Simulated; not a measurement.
Results of a calculation; reference values are marked as such.
Neutral bohrium inside a hard spherical wall (all orbitals vanish at R), configuration held at [Rn] 5f14 6d5 7s2 and not refilled when levels cross. Level of theory: scalar-relativistic Kohn-Sham, LDA (Slater exchange, Perdew-Wang correlation), spin-unpolarised, spherical densities, finite nucleus; Fermi nuclear charge, rms radius 5.97 fm (estimated from 0.836 A^(1/3) + 0.57 fm) (a radial shooting solver on a logarithmic mesh with Libxc functionals). Eigenvalues in eV, with the zero of energy where the potential of the charges vanishes at infinity; a dash marks a level that is unbound or too diffuse for the functional's potential to be trusted. A positive occupied level is held by the wall or, in an anion where self-interaction has pushed it up, behind a barrier. The pressure on the wall is -dE/dV.

| R (bohr) | E (hartree) | kinetic (hartree) | e(6p) | e(5f) | e(7s) | e(6d) | e(7p, empty) | e(7d, empty) | pressure (GPa) |
|---|---|---|---|---|---|---|---|---|---|
| free | -41460.2383 | 52854.726 | -44.009 | -36.305 | -7.490 | -4.644 | -1.242 | - | 0 |
| 20 | -41460.2383 | 52854.726 | -44.009 | -36.305 | -7.490 | -4.644 | -1.242 | 0.901 | < 0.0001 |
| 12 | -41460.2383 | 52854.726 | -44.007 | -36.303 | -7.489 | -4.642 | -1.207 | 2.064 | 0.000304 |
| 10 | -41460.2382 | 52854.728 | -43.991 | -36.287 | -7.476 | -4.628 | -1.109 | 2.969 | 0.00596 |
| 7 | -41460.2281 | 52854.816 | -43.570 | -35.850 | -7.140 | -4.258 | -0.073 | 7.071 | 0.650 |
| 6 | -41460.1994 | 52855.022 | -42.827 | -35.071 | -6.493 | -3.597 | 1.354 | 10.871 | 3.40 |
| 5 | -41460.0870 | 52855.687 | -40.965 | -33.085 | -4.644 | -1.884 | 4.882 | 18.547 | 19.5 |
| 4 | -41459.6175 | 52857.982 | -36.520 | -28.197 | 1.013 | 2.638 | 14.668 | 36.174 | 133 |
| 3.5 | -41458.9191 | 52861.090 | -32.335 | -23.451 | 7.900 | 7.467 | 25.903 | 53.912 | 393 |
| 3 | -41457.2424 | 52868.309 | -25.313 | -15.409 | 22.108 | 16.456 | 47.778 | 85.266 | 1350 |
| 2 | -41437.3232 | 52948.495 | 23.115 | 32.877 | 142.88 | 83.478 | 207.93 | 283.55 | 32400 |

Time and hardware: 11 timed runs behind this took 0.19 to 0.23 s of wall time each (median 0.2 s), on one thread (processor not recorded).
